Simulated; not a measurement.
System: C2H9Si2, net charge 0, doublet state. It need not be the lowest isomer of its formula. 
Structure (B3LYP-D3(BJ)/def2-TZVP minimum search):
```xyz
13

C      2.7237    -0.0110     0.1145
Si     0.9732     0.4536     0.4585
C     -0.2451    -0.5799    -0.5405
Si    -2.0527    -0.1683    -0.2474
H      3.3052     0.4408    -0.6817
H      3.2437    -0.7878     0.6644
H      0.7665     1.8836     0.1196
H      0.6851     0.2577     1.9011
H     -0.0216    -0.4525    -1.6040
H     -0.0809    -1.6362    -0.3070
H     -2.4016    -0.3732     1.1789
H     -2.3205     1.2475    -0.5968
H     -2.9350    -1.0289    -1.0732
```
Charge 0, spin multiplicity 2.

Wanted: atomisation energy (electronic, to ground-state atoms), in kcal/mol. Correlated levels leave the core frozen unless marked. Open shells are spin-unrestricted. Spin-orbit coupling is left out. No relativistic terms. The coupled-cluster limit lacks core correlation, which all-electron functionals hold. Basis-set limits of correlation are two-point, X^-3; Hartree-Fock from the larger set.

| level | program | atomisation energy (kcal/mol) |
|---|---|---|
| HF/aug-cc-pV(D+d)Z | unnamed code | 787.6 |
| HF/cc-pV(D+d)Z | unnamed code | 787.3 |
| SVWN5/def2-TZVPD | unnamed code | 1145.3 |
| PBE-D3(BJ)/def2-TZVPD | unnamed code + dftd3 | 1034.8 |
| revPBE/def2-TZVPD | unnamed code | 1001.0 |
| BHLYP-D3(BJ)/def2-TZVPD | unnamed code + dftd3 | 1026.9 |
| r2SCANh/def2-TZVPD | unnamed code | 1035.0 |

Predict the CCSD(T)/CBS(cc-pV(T+d)Z,cc-pV(Q+d)Z) result.

1036.8 kcal/mol
